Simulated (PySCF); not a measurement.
ClOTi, doublet, at a GFN2-xTB geometry (such geometries of metal compounds can be far from the true shape) (the multiplicity is a formal guess).

Here is a job for PySCF.
```python
from pyscf import gto, scf, dft, solvent

mol = gto.M(
    atom='''
Ti    0.47266445   -0.03979828    0.51269120
Cl   -0.64605131    0.76544092   -1.13803887
O     0.07303181   -1.51711666    1.00843178
''',
    basis='def2-svp',
    spin=1,
    verbose=4,
)

mf = dft.UKS(mol)
mf.xc = 'pbe0'
mf = mf.PCM()
mf.with_solvent.method = 'IEF-PCM'
mf.with_solvent.eps = 78.3553
mf.with_solvent.lebedev_order = 11
mf.kernel()
```

Q: Give the dipole moment at the level PySCF with PBE0/def2-SVP, IEF-PCM(water).

A: 6.68 D

Q: Estimate the nuclear repulsion energy that PBE0/def2-SVP, IEF-PCM(water) returns for this input.

A: 172.3103 Eh

Q: Predict the total energy from PBE0/def2-SVP, IEF-PCM(water).

A: -1384.243864 Ha

These values belong to the state on which the SCF converged, which isn't shown to be the lowest.
